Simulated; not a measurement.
Q: These are the eigenvalues of the occupied orbitals of an atom or ion with whole-number occupations (hartree). Method: Dirac Kohn-Sham, PBE, spin-unpolarised, spherical densities, point nucleus; computed with a radial shooting solver on a logarithmic mesh with Libxc functionals.

orbital  eigenvalue
1s1/2     -5241.029
2s1/2     -1012.598
2p1/2     -978.3454
2p3/2     -763.1316
3s1/2     -263.4676
3p1/2     -248.0282
3p3/2     -197.3517
3d3/2     -173.9991
3d5/2     -164.2841
4s1/2     -71.53828
4p1/2     -64.44030
4p3/2     -50.68162
4d3/2     -39.74203
4d5/2     -37.30486
4f5/2     -22.89139
4f7/2     -22.21439
5s1/2     -17.78472
5p1/2     -14.86803
5p3/2     -11.29801
5d3/2      -7.08895
5d5/2      -6.55891
6s1/2      -3.85284
6p1/2      -2.95318
6p3/2      -2.33581
5f5/2      -1.92367
5f7/2      -1.84271

Which element is it, and in what charge state? The configuration may be excited. Open shells, if any, are shared by 2j + 1.

A: Z = 100, fermium, charge +4: Fm4+ in [Rn] 5f10. The list shows which subshells hold electrons but not how many an open one holds; the 1s level, -5241 hartree, gives Z - s = 102.4 by -(Z - s)^2/2, which with screening and relativity narrows Z to a few neighbours, and the depths of the outer levels then fix element, charge and occupations together.

Cost: the calculation behind this took 0.19 s of wall time on one thread (processor not recorded).
